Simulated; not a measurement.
Reactions of CH6F2N2Si, SMILES `CN[Si](N)(F)F`.

Program: an electronic-structure code. Geometries: PBE0-D4/def2-TZVP. ΔE: electronic, gas phase. CCSD(T)/CBS adds triple-zeta CCSD(T) − MP2 to the extrapolated MP2 energy (def2 sets, frozen cores). This one scheme is used for every species. Functionals use def2-TZVPP. B3LYP here is the variant with VWN-RPA as its local correlation; programs differ in this. Triplets are unrestricted, without spin–orbit coupling. One conformer a species, not always the lowest.

```csv
reaction,B3LYP-D4 (kJ/mol),MP2/CBS(def2) (kJ/mol),HF/CBS(def2) (kJ/mol),CCSD(T)/CBS(def2) (kJ/mol)
`CN[Si](N)(F)F` + H₂O → `N[Si](O)(F)F` + CH₃NH₂,-35,-33,-50,-34
`CN[Si](N)(F)F` + `N[SiH2]S` → `N[SiH2]S[Si](N)(F)F` + CH₃NH₂,2,-1,20,4
`CN[Si](N)(F)F` → `F[Si]F` + `CNN`,446,487,470,464
`CN[Si](N)(F)F` + H–F → `N[Si](F)(F)F` + CH₃NH₂,-72,-69,-95,-72
`CN[Si](N)(F)F` → `N[SiH](F)F` + `C=N`,199,215,183,203
`CN[Si](N)(F)F` + `C=C(N)N` → `C=C(N)NC` + `N[Si](N)(F)F`,-5,-8,-4,-7
`CN[Si](N)(F)F` → `[CH2]` (triplet) + `N[Si](N)(F)F`,391,404,251,394
`CN[Si](N)(F)F` + HCl → `N[Si](F)(F)Cl` + CH₃NH₂,-17,-21,-21,-17
`CN[Si](N)(F)F` + CH₃OH → `CO[Si](N)(F)F` + CH₃NH₂,-38,-37,-49,-38
`CN[Si](N)(F)F` + CH₃OH → `CN[Si](F)(F)OC` + NH₃,-42,-41,-46,-41
```

Largest T1 diagnostic: 0.015, for `F[Si]F`.

Wall times of runs on species here (2 to 14 atoms): PBE0-D4/def2-TZVPP single point (22 runs), 0.15 to 12 s each on 2 to 4 threads, plus one NVIDIA H100 GPU for 2 of the runs; PBE0-D4/def2-TZVP vibrational analysis (17 runs), 0.8 s to 6.4 min each on 2 to 4 threads. They ran on various AMD EPYC, Arm Neoverse and Intel Xeon processors (where recorded). Some hosts and some GPUs were shared, and the program was a development build.
